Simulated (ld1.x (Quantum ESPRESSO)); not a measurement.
nitrogen (N) RRKJ: all-electron and pseudo phase curves

N (Z = 7), norm-conserving RRKJ (Kleinman–Bylander form), made with ld1.x (Quantum ESPRESSO) 7.5 (PBEsol, scalar-relativistic). Core none, reference 1s2 2s2 2p3. Waves: 1s (bound): rc 0.30 bohr; 2p (bound): rc 1.25 bohr; 3d channel at 0.05 Ry: rc 1.00 bohr. Local part: all-electron potential smoothed inside 0.50 bohr (lloc = -1). Core correction: none. rho0 = 0.01.

Occupied shells without a wave of their own: 2s. They enter only through the test configuration that unscreens the potential.

The phase is arctan(r·u′/u) with u = r·R(r), unwrapped; energies in Ry, scanned from -30 to 5 Ry. A pole is an energy at which the radial function vanishes at the test radius. The pseudo phase is shifted by a multiple of π to meet the all-electron one at the reference energy, and phase errors are pseudo minus all-electron; the curves can meet again beyond the range given. Levels narrower than the energy grid can be missing from the lists of poles.

```
channel  radius (bohr)  reference energy (Ry)  poles, all-electron  poles, pseudo  unbroken range about the reference energy with phases within 0.05 rad  phase error 1 Ry above the reference energy (rad)
      s           1.35                 -28.16                 2.61           2.79                                                             below -2.1                                             +0.000
      p           1.35                  -0.52                 2.48           2.52                                                        the whole range                                             +0.001
      d           1.35                   0.05                 none           none                                                        the whole range                                             +0.000
```

A Bessel basis up to 400 Ry misses an occupied level by 10.18 Ry, so cutoffs and ghosts were not judged. The potential misses its own reference levels by up to 0.5 eV.

Phases in the d channel:

```
E (Ry)  all-electron  pseudo
-30.00         1.439   1.439
-29.20         1.437   1.437
-28.40         1.436   1.436
-27.60         1.434   1.434
-26.80         1.432   1.432
-26.00         1.430   1.430
-25.20         1.428   1.428
-24.40         1.426   1.426
-23.60         1.423   1.423
-22.80         1.421   1.421
-22.00         1.419   1.419
-21.20         1.416   1.416
-20.40         1.413   1.413
-19.60         1.411   1.411
-18.80         1.407   1.407
-18.00         1.404   1.404
-17.20         1.401   1.401
-16.40         1.397   1.397
-15.60         1.393   1.393
-14.80         1.389   1.389
-14.00         1.385   1.385
-13.20         1.380   1.380
-12.40         1.375   1.375
-11.60         1.369   1.369
-10.80         1.363   1.363
-10.00         1.356   1.356
 -9.20         1.349   1.349
 -8.40         1.341   1.341
 -7.60         1.332   1.332
 -6.80         1.322   1.322
 -6.00         1.311   1.311
 -5.20         1.298   1.298
 -4.40         1.283   1.283
 -3.60         1.265   1.265
 -2.80         1.244   1.244
 -2.00         1.219   1.219
 -1.20         1.188   1.188
 -0.40         1.148   1.148
  0.40         1.096   1.096
  1.20         1.025   1.025
  2.00         0.922   0.922
  2.80         0.763   0.763
  3.60         0.504   0.505
  4.40         0.093   0.094
```

Run time: the run behind this took 1.1 s (wall time) on one thread (processor not recorded).
